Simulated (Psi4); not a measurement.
Input for Psi4:
```
memory 2 GB

molecule {
0 2
C    -3.58056815    0.40352958   -0.59758271
C    -2.55854996    0.05540448    0.41054050
C    -1.22456559   -0.44701632    0.03076181
C    -0.22999829    0.71066267   -0.23543234
O     1.03053787    0.21944616   -0.67661501
C     1.90553653   -0.16509834    0.26131330
C     3.15821185   -0.71273532   -0.37120305
O     1.70473327   -0.08263704    1.44384164
H    -4.57702467    0.11507951   -0.25782068
H    -3.37562495   -0.08403383   -1.54844179
H    -3.61750098    1.48603419   -0.77480315
H    -2.72267405    0.35762712    1.43068430
H    -0.79936035   -1.05637156    0.83245167
H    -1.28143693   -1.04702368   -0.88146281
H    -0.09321786    1.29525529    0.67932304
H    -0.59544005    1.34910440   -1.04130159
H     3.99466888   -0.59136706    0.31025827
H     3.01387831   -1.77465500   -0.56198532
H     3.35116521   -0.21260271   -1.31509991
}

set {
  basis sto-3g
  reference uhf
  freeze_core true
  mp2_type conv
  scf_type pk
  puream true
  d_convergence 1e-8
}

energy('ccsd(t)')
print_variables()
```

Problem. What total energy does CCSD(T)/STO-3G (Psi4) give?

Solution. -378.9845 Eh

Problem. Give the SCF-reference <S^2> at the level CCSD(T)/STO-3G.

Solution. 0.766

Problem. Estimate the MP2 correlation energy that CCSD(T)/STO-3G returns for this input.

Solution. -0.3867 Eh

Problem. Predict the number of basis functions from CCSD(T)/STO-3G.

Solution. 51

These values belong to the state on which the SCF converged, which isn't shown to be the lowest.

Problem. Roughly what does it cost on one core?

Solution. about 30 core-seconds (a rough figure).
